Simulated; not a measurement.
Calculated with an electronic-structure code (gas phase, PBE0-D4/def2-TZVP geometries, no zero-point term in ΔE). CCSD(T)/CBS adds triple-zeta CCSD(T) − MP2 to the extrapolated MP2 energy (def2 sets, frozen cores). This one scheme is used for every species. Functionals use def2-TZVPP. HSE06 is defined as in plane-wave codes. Scalar relativity is left out up to krypton. One conformer a species, not always the lowest.

`[NH2][Zn][N]([SiH3])[SiH3]` + H₂S → `[NH2][Zn][SH]` + `[SiH3]N[SiH3]`  (ligand exchange at a Zn–N bond)

```tsv
level	ΔE (kJ/mol)
revPBE-D4	-54.1
r2SCAN-D4	-55.9
HSE06-D4	-59.3
ωB97M-V	-57.2
HSE06	-63.9
CAM-B3LYP	-60.5
HF/def2-SVP	-57.1
MP2/def2-TZVPP	-45.5
```

(1) What does CCSD(T)/CBS give? (Estimate.)

(2) What do rigid-rotor, harmonic-oscillator terms from PBE0-D4/def2-TZVP frequencies (298.15 K, 1 bar) make of the CCSD(T)/CBS value? (Estimate.)

Largest T1 diagnostic among the species: 0.015.

Results:

(1) The program gave: -53.4 kJ/mol. The listed levels differ from it by -0.7, -2.5, -5.9, -3.8, -10.5, -7.1, -3.7, 7.9 kJ/mol.

(2) Computed: ΔZPE = +9.1 kJ/mol, ΔH = -46.7 kJ/mol, ΔS = 16 J/(mol·K), ΔG = -51.6 kJ/mol. Modes under 50 cm⁻¹ make the entropy rough.

The D4 term adds +8.2 kJ/mol with B3LYP and +4.7 kJ/mol with PBE0; it sums over pairs of atoms, weighted by their polarisabilities, and B3LYP, whose exchange is more repulsive, gets the larger term. From BLYP to BHLYP (50 % exact exchange), in def2-TZVPP and without D4, ΔE moves by −3.2 kJ/mol. Leaving LDA and LC-ωPBE aside and taking each functional with its dispersion term where it has one, the values, not all of them listed here, spread over 6.8 kJ/mol, from HSE06-D4 to BLYP-D4. LDA lies +5.9 kJ/mol from PBE without D4.

CCSD(T)/CBS has its own doubt, a few kJ/mol, so smaller differences from it don't rank the levels.

B3LYP here is the variant with VWN-RPA as its local correlation; programs differ in this.

Wall-clock times of runs on species here (3 to 13 atoms): CCSD(T)/def2-SVP single point (2 runs), 0.15 to 3.7 s each on 2 threads; PBE0-D4/def2-TZVPP single point (4 runs), 0.25 to 7 s each on 2 to 4 threads; CCSD(T)/def2-TZVPP single point (2 runs), 0.3 to 13 s each on 2 threads, plus one NVIDIA H100 GPU for one of the runs; PBE0-D4/def2-TZVP vibrational analysis (4 runs), 2.9 s to 5.3 min each on 2 to 4 threads. They ran on Arm Neoverse V1 or Arm Neoverse V2 (where recorded). Some hosts and some GPUs were shared with other jobs. The program was a development build.
